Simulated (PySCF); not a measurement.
Geometries of 2 isomers of C4H8N2SSi, from PySCF 2.14.0, PBE0-D3(BJ)/def2-SVP geometry optimisation, gas phase. One conformer each, no zero-point energy, no frequencies.

Question: Which isomer lies lower at this level?
A.
```xyz
16
angstrom
C     -2.415    0.132    0.612
S     -1.048    1.037    1.353
C      0.295    0.207    0.599
C      0.388   -0.852   -0.278
N      1.703   -1.111   -0.560
C      2.392   -0.244    0.122
N      1.595    0.607    0.862
Si     2.145    1.933    1.917
H     -2.409    0.238   -0.482
H     -2.376   -0.932    0.889
H     -3.334    0.577    1.016
H     -0.420   -1.434   -0.716
H      3.480   -0.160    0.137
H      1.682    1.689    3.310
H      3.629    1.896    1.828
H      1.607    3.228    1.418
```
B.
```xyz
16
angstrom
C      2.535    0.034    0.680
S      1.938   -1.651    1.052
Si     0.316   -1.757   -0.310
N     -0.824   -0.438    0.049
C     -1.546    0.317   -0.859
C     -2.325    1.163   -0.113
N     -2.110    0.956    1.224
C     -1.221    0.003    1.289
H      2.900    0.107   -0.354
H      1.748    0.779    0.856
H      3.370    0.226    1.366
H      0.698   -1.538   -1.733
H     -0.307   -3.092   -0.108
H     -1.436    0.188   -1.934
H     -3.027    1.915   -0.472
H     -0.799   -0.417    2.204
```

Answer: B. That is `n1ccn([SiH2]SC)c1`, 23.5 kcal/mol below the other.

```
         SMILES                             atoms numbered as above      E (Eh)  relative (kcal/mol)  relative (kJ/mol)  dipole (D)
CS[SiH2]n1ccnc1  [CH3:1][S:2][SiH2:3][n:4]1[cH:5][cH:6][n:7][cH:8]1  -953.50282                  0.0                0.0        3.32
CSc1cncn1[SiH3]   [CH3:1][S:2][c:3]1[cH:4][n:5][cH:6][n:7]1[SiH3:8]  -953.46530                 23.5               98.5        2.53
```

Of two timed runs behind this (PBE0-D3(BJ)/def2-SVP geometry optimisation; inputs of 16 atoms), the shorter took 2.2 min of wall time and the longer 2.4 min, on one thread of Arm Neoverse N1 (where recorded). Some hosts were shared with other jobs, which can slow a run.
